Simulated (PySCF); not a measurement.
Isomers of C6H11NO2, from PBE0-D3(BJ)/def2-SVP geometry optimisation, gas phase in PySCF. One conformer each, no zero-point energy, no frequencies.

Question: Which isomer lies lowest at this level?
A. `[CH2:1]=[CH:2][CH2:3][NH:4][C:5](=[O:6])[CH2:7][O:8][CH3:9]` with C1–C2–C3–N4 125°, C2–C3–N4–C5 117°, C3–N4–C5–O6 2°, N4–C5–C7–O8 2°, C5–C7–O8–C9 180°: A = 2726, B = 781.6, C = 635.8 MHz, dipole 3.47 D
B. `[CH3:1][O:2][C@@H:3]1[CH:4]=[N:5][C@@H:6]([O:7][CH3:8])[CH2:9]1` with C1–O2–C3–C4 -173°, N5–C6–O7–C8 -66°, O2–C3–C4–N5 -138°, C4–N5–C6–O7 -100°, N5–C6–C9–C3 -25°, O2–C3–C9–C6 142°: A = 4381, B = 918.0, C = 829.1 MHz, dipole 1.70 D
C. `[O:1]=[N+:2]([O-:3])[CH:4]1[CH2:5][CH2:6][CH2:7][CH2:8][CH2:9]1` with O1–N2–C4–C5 -61°, N2–C4–C5–C6 178°, C4–C5–C6–C7 -55°, C5–C6–C7–C8 55°, C6–C7–C8–C9 -55°: A = 3317, B = 1085, C = 976.9 MHz, dipole 4.04 D

Answer: A. That is `C=CCNC(=O)COC`, 16.7 kcal/mol below the next.

| SMILES | mapped SMILES | E (Eh) | relative (kcal/mol) | relative (kJ/mol) | dipole (D) |
| --- | --- | --- | --- | --- | --- |
| C=CCNC(=O)COC | [CH2:1]=[CH:2][CH2:3][NH:4][C:5](=[O:6])[CH2:7][O:8][CH3:9] | -439.62383 | 0.0 | 0.0 | 3.47 |
| CO[C@@H]1C=N[C@@H](OC)C1 | [CH3:1][O:2][C@@H:3]1[CH:4]=[N:5][C@@H:6]([O:7][CH3:8])[CH2:9]1 | -439.59719 | 16.7 | 69.9 | 1.70 |
| O=[N+]([O-])C1CCCCC1 | [O:1]=[N+:2]([O-:3])[CH:4]1[CH2:5][CH2:6][CH2:7][CH2:8][CH2:9]1 | -439.58752 | 22.8 | 95.3 | 4.04 |

As drawn, the lowest has an N–H bond, which the highest lacks; the highest has an N–O linkage, which the lowest lacks.

Cost: 3 timed runs behind this (PBE0-D3(BJ)/def2-SVP geometry optimisation; inputs of 20 atoms) needed 73 s to 5.2 min of wall time each, on one thread of AMD EPYC 7R43 or Arm Neoverse V2 (where recorded). Some hosts were shared with other jobs.
